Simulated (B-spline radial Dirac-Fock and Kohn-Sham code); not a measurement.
Dipole and non-dipole photoemission parameters of Es 5d5/2

System: the free einsteinium atom, configuration [Rn] 5f11 7s2; threshold 133.8 eV (orbital energy of the model). The computed values come from a B-spline atomic structure program: Dirac-Hartree-Slater photoionisation with a Latter tail; cross sections with all multipoles, angular parameters from the dipole term and its interference with E2.

The run's input, task.json:

```json
{"items": [{
  "Z": 99,
  "q": 0,
  "cfg": [[1, 0, 2], [2, 0, 2], [2, 1, 6], [3, 0, 2], [3, 1, 6], [3, 2, 10], [4, 0, 2], [4, 1, 6], [4, 2, 10], [4, 3, 14], [5, 0, 2], [5, 1, 6], [5, 2, 10], [5, 3, 11], [6, 0, 2], [6, 1, 6], [7, 0, 2]],
  "A": 252,
  "rrms": 5.8505,
  "do": "xps",
  "hv": [51.9, 56.9, 100, 110.0, 132.0, 150, 197.0, 332.0, 383.0, 500.0, 522.0, 671.0, 782.0, 800, 1000, 1160.0, 1253.6, 1486.9, 2960.0, 3630.0, 4000, 4440.0, 6000, 7350.0, 7430.0, 8010.0, 8150.0, 8380.0, 10900.0, 11600.0]
}]}
```

Launch: `python xray2_run.py task.json out`

For linearly polarised light dσ/dΩ = σ/(4π) [1 + β P₂(cos θ) + (δ + γ cos²θ) sin θ cos φ], with θ from the polarisation vector and φ the angle between the beam and the projection of the electron momentum on the plane normal to the polarisation.

| hν (eV) | σ (kb) | β | γ | δ |
| --- | --- | --- | --- | --- |
| 150 | 2060 | 0.141 | 0.011 | -0.003 |
| 197 | 686 | 1.784 | -0.376 | 0.021 |
| 332 | 155 | -0.630 | 0.309 | -0.079 |
| 383 | 157 | -0.613 | -0.030 | 0.009 |
| 500 | 162 | -0.077 | -0.024 | 0.080 |
| 522 | 161 | 0.013 | 0.010 | 0.081 |
| 671 | 147 | 0.467 | 0.200 | 0.065 |
| 782 | 133 | 0.682 | 0.261 | 0.047 |
| 800 | 130 | 0.710 | 0.265 | 0.045 |
| 1000 | 105 | 0.946 | 0.256 | 0.022 |
| 1160 | 87.7 | 1.067 | 0.210 | 0.012 |
| 1253.6 | 79.2 | 1.121 | 0.178 | 0.008 |
| 1486.9 | 62.0 | 1.220 | 0.101 | 0.002 |
| 2960 | 18.1 | 1.415 | -0.031 | 0.013 |
| 3630 | 11.8 | 1.425 | 0.037 | 0.022 |
| 4000 | 9.49 | 1.424 | 0.088 | 0.027 |
| 4440 | ? | ? | ? | ? |
| 6000 | 3.61 | 1.387 | 0.426 | 0.055 |
| 7350 | 2.13 | 1.351 | 0.663 | 0.075 |
| 7430 | 2.07 | 1.348 | 0.676 | 0.076 |
| 8010 | 1.69 | 1.332 | 0.774 | 0.084 |
| 8150 | 1.61 | 1.328 | 0.797 | 0.086 |
| 8380 | 1.50 | 1.321 | 0.834 | 0.090 |
| 10900 | 0.711 | 1.251 | 1.208 | 0.128 |
| 11600 | 0.593 | 1.232 | 1.301 | 0.138 |

Question: Give the values at 4440 eV.

Answer: σ = 7.48 kb, β = 1.420, γ = 0.157, δ = 0.033.
